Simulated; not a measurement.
Species: Pa2+. Configuration: [Rn] 5f2 6d1. Method: scalar-relativistic Kohn-Sham, SCAN, spin-unpolarised, spherical densities, finite nucleus; meta-GGA in the generalised Kohn-Sham scheme; Fermi nuclear charge, rms radius 5.6995 fm; computed with a radial shooting solver on a logarithmic mesh with Libxc functionals.

Normalised radial functions P(r) = r R(r), r in bohr:

r               5d       6d
0.0007603   0.0000   0.0000
0.001055    0.0000   0.0000
0.001453    0.0001   0.0000
0.002018    0.0002   0.0000
0.002779    0.0004   0.0001
0.003827    0.0008   0.0003
0.005312    0.0020   0.0006
0.007315    0.0045   0.0014
0.01007     0.0103   0.0031
0.01398     0.0232   0.0070
0.01926     0.0493   0.0149
0.02673     0.1012   0.0305
0.03682     0.1883   0.0567
0.0507      0.3125   0.0939
0.07038     0.4401   0.1320
0.09693     0.4590   0.1368
0.1335      0.2355   0.0682
0.1853     -0.2523  -0.0791
0.2552     -0.6512  -0.1944
0.3542     -0.4709  -0.1260
0.4878      0.3262   0.1242
0.6718      1.0834   0.3119
0.9326      1.1607   0.1838
1.284       0.7008  -0.2036
1.783       0.2416  -0.5724
2.455       0.0481  -0.6721
3.381       0.0046  -0.5128
4.694       0.0001  -0.2579
6.464       0.0000  -0.0782
8.901       0.0000  -0.0119
12.36       0.0000  -0.0007

5d: eigenvalue -107.30 eV, 2 radial nodes at r = 0.159, 0.435 bohr, <r> = 0.907 bohr, 90 % of the charge inside 1.32 bohr. 6d: eigenvalue -13.733 eV, 3 radial nodes at r = 0.157, 0.422, 1.10 bohr, <r> = 2.78 bohr, 90 % of the charge inside 4.16 bohr.

Empty levels of this run are not shown, since the potential may be unsettled where no density lies.

Run time: the calculation behind this took 0.17 s of wall time on one thread of Arm Neoverse V2. The host was shared with other jobs.
